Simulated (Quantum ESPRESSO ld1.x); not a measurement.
The numbers below are computed, except where a source is named.
Fm49+, 51 electrons, occupied as [Kr] 4d10 4f5. Code: ld1.x of Quantum ESPRESSO 7.5. Model: Dirac Kohn-Sham, PBEsol, spin-unpolarised, spherical densities, point nucleus; open shells are shared between the two j in proportion to 2j + 1.

Spin-orbit splittings of the eigenvalues, e(l+1/2) - e(l-1/2), with zeta = 2 splitting/(2l+1) and mean radii in bohr:

shell	occ.	splitting (eV)	zeta (eV)	<r> j=l-1/2	<r> j=l+1/2
2p	6	5856	3904	0.03948	0.05088
3p	6	1395	930.0	0.1202	0.1401
3d	10	268.4	107.3	0.1202	0.1259
4p	6	425.3	283.5	0.2635	0.2960
4d	10	80.15	32.06	0.2850	0.2936
4f	5	24.56	7.017	0.2671	0.2710

The calculation behind this took 0.78 s of wall time on one thread (processor not recorded).
